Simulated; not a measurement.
Cn, 112 electrons, occupied as [Rn] 5f14 6d10 7s2 (a chosen configuration; the ground configuration is not known).

All-electron calculation, Dirac Kohn-Sham, LDA (Slater exchange, Perdew-Wang correlation), spin-unpolarised, spherical densities, finite nucleus; Fermi nuclear charge, rms radius 6.07 fm (estimated from 0.836 A^(1/3) + 0.57 fm). Program: a radial shooting solver on a logarithmic mesh with Libxc functionals.

Energy parts (hartree):
part                        energy
total                  -47333.1894
kinetic                 67507.7240
electron-nucleus      -131065.2330
Hartree                 16904.5819
exchange-correlation     -680.2623

Orbitals (lengths in bohr, moments of r in powers of bohr):
| orbital | occ. | eigenvalue (hartree) | <r^4> |
|---|---|---|---|
| 1s1/2 | 2 | -7026.445 | 6.268e-08 |
| 2s1/2 | 2 | -1427.218 | 7.507e-06 |
| 2p1/2 | 2 | -1392.321 | 3.891e-06 |
| 2p3/2 | 4 | -994.3794 | 0.00001173 |
| 3s1/2 | 2 | -381.9949 | 0.0002709 |
| 3p1/2 | 2 | -364.4618 | 0.0002174 |
| 3p3/2 | 4 | -268.3184 | 0.0004811 |
| 3d3/2 | 4 | -240.2720 | 0.0002892 |
| 3d5/2 | 6 | -223.8244 | 0.0003534 |
| 4s1/2 | 2 | -108.7767 | 0.005096 |
| 4p1/2 | 2 | -100.1187 | 0.004887 |
| 4p3/2 | 4 | -72.74389 | 0.009679 |
| 4d3/2 | 4 | -59.12603 | 0.009159 |
| 4d5/2 | 6 | -54.70225 | 0.01079 |
| 4f5/2 | 6 | -36.81503 | 0.008827 |
| 4f7/2 | 8 | -35.51403 | 0.009524 |
| 5s1/2 | 2 | -28.02884 | 0.07380 |
| 5p1/2 | 2 | -24.14061 | 0.08030 |
| 5p3/2 | 4 | -16.27792 | 0.1586 |
| 5d3/2 | 4 | -10.58228 | 0.2105 |
| 5d5/2 | 6 | -9.47007 | 0.2507 |
| 6s1/2 | 2 | -4.95736 | 1.305 |
| 6p1/2 | 2 | -3.55859 | 1.750 |
| 5f5/2 | 6 | -2.76602 | 0.5551 |
| 5f7/2 | 8 | -2.53340 | 0.6151 |
| 6p3/2 | 4 | -1.93901 | 4.258 |
| 6d3/2 | 4 | -0.38286 | 18.86 |
| 7s1/2 | 2 | -0.35252 | 75.29 |
| 6d5/2 | 6 | -0.26512 | 29.41 |

The highest occupied level is 6d5/2 at -7.214 eV. The electron density at the nucleus is 3.482e+07 e/bohr^3. The density falls to 0.001 e/bohr^3 at r = 4.31 bohr.

Timing: the run behind this took 0.19 s on one thread (processor not recorded).
